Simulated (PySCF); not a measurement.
# Bonding in Mo(N2)(CO)5

Species: Mo(N2)(CO)5, C₅MoN₂O₅ (singlet state).
Cartesian coordinates in Å at the PBE0-D3(BJ)/def2-SVP level; atoms count from 1:
```
atom  x, y, z in Å
Mo1    0.0037   -0.0043    0.0134
N2    -0.0167   -0.0186    2.1444
N3    -0.0306   -0.0249    3.2506
C4     0.0208    0.0115   -1.9878
O5     0.0293    0.0211   -3.1334
C6     2.0557   -0.0018    0.0066
O7     3.1971   -0.0007   -0.0277
C8    -2.0474   -0.0079   -0.0322
O9    -3.1880   -0.0105   -0.0881
C10    0.0003    2.0475    0.0060
O11   -0.0028    3.1889   -0.0272
C12    0.0050   -2.0559   -0.0259
O13    0.0042   -3.1966   -0.0763
```

Bond orders from the PBE0/pcSseg-1 (def2-TZVP on Mo) density (PySCF). Geometry: PBE0-D3(BJ)/def2-SVP; no solvent, vibrations or thermal averaging. Atoms past krypton carry effective core potentials; spin–orbit coupling is left out.

Problem. Set the Mayer orders of the bonds beside their lengths.

Solution. 
```csv
bond,length (Å),Mayer order
Mo1–N2,2.131,0.223
Mo1–C4,2.001,1.058
Mo1–C6,2.052,0.880
Mo1–C8,2.052,0.881
Mo1–C10,2.052,0.881
Mo1–C12,2.052,0.881
N2–N3,1.106,2.648
C4–O5,1.146,2.220
C6–O7,1.142,2.259
C8–O9,1.142,2.259
C10–O11,1.142,2.259
C12–O13,1.142,2.259
```

Bonds between the same two heavy elements. C–Mo: lowest Mo1–C6, Mo1–C8, Mo1–C10 and 1 more (0.880, 2.052 Å), highest Mo1–C4 (1.058, 2.001 Å). C–O: lowest C4–O5 (2.220, 1.146 Å), highest C6–O7, C8–O9, C10–O11 and 1 more (2.259, 1.142 Å). Bonds named together lie within 0.004.

Problem. Sum the orders of all bonds at each heavy atom with more than one neighbour.

Solution. Mo1 4.804, N2 2.871, C4 3.278, C6 3.139, C8 3.140, C10 3.140, C12 3.140. Orders between atoms that aren't bonded are not in these sums.

Mayer orders depend on the basis set.

Time and hardware: the PBE0/pcSseg-1 Mo:def2-TZVP NMR shielding run behind this (13 atoms in its input) took 81 s of wall time on one thread of Arm Neoverse V1, with a peak memory of 1.4 GiB. The host was shared, so the time is rough.
